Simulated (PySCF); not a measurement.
These are PySCF with PBE-D3(BJ)/def2-TZVP // B3LYP-D3(BJ)/def2-TZVP values and carry that method's errors. Isolated molecules, 0 K electronic values unless said otherwise. One relaxed conformer stands for a flexible species; it need not be the lowest. Excitations are Tamm–Dancoff values on a coarser integration grid. The basis has no diffuse functions, so Rydberg states are missing or too high.

Reference species (SMILES): `BB(C)C` (neutral, multiplicity 1).

```
Item                      Value
----------------------  -------
S1 excitation (TDA)     4.20 eV
S1–T1 gap (TDA)         0.76 eV
S1 oscillator strength    0.012
```

Changed species: `BC(B)C`.

**Question.** Predict the effect on the S1 excitation (TDA), S1–T1 gap (TDA) and S1 oscillator strength.

**Answer.** the S1 excitation (TDA) rises by 0.68 eV, to 4.88 eV; the S1–T1 gap (TDA) drops by 0.06 eV, to 0.70 eV; the S1 oscillator strength is nearly the same.
